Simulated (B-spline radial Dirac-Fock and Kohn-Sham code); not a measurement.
# Cf⁸⁺: scattering cross sections and density moments

System: Cf⁸⁺, [Rn] 5f4.

These are calculated numbers from a B-spline atomic structure program; the model is configuration-average Dirac-Fock orbitals.

```
Sum of ⟨r⟩                          : 40.23 bohr
Sum of ⟨r²⟩                         : 34.79 bohr²
Sum of ⟨1/r⟩                        : 880.10 per bohr
Langevin diamagnetic susceptibility : -27.6 × 10⁻⁶ cm³/mol
Lamb shielding (α²/3)Σ⟨1/r⟩         : 15620 ppm
```

Coherent scattering is the Thomson cross section weighted by f₀², without anomalous dispersion; incoherent scattering is Klein-Nishina weighted by S. The Lamb formula is the non-relativistic shielding expression. Electron correlation is left out.

```
hν (keV)  coherent (b)  incoherent (b)  incoherent per electron (b)
       1          5291          0.5131                      0.00570
       5          3853           6.855                       0.0762
  8.0478          2889           11.37                        0.126
 17.4793          1429           21.04                        0.234
      20          1225           22.83                        0.254
      30         728.6           27.86                        0.310
     100         117.6           35.81                        0.398
    1000         1.786           18.74                        0.208
```

Incoherent scattering overtakes coherent scattering between 100 and 1000 keV.
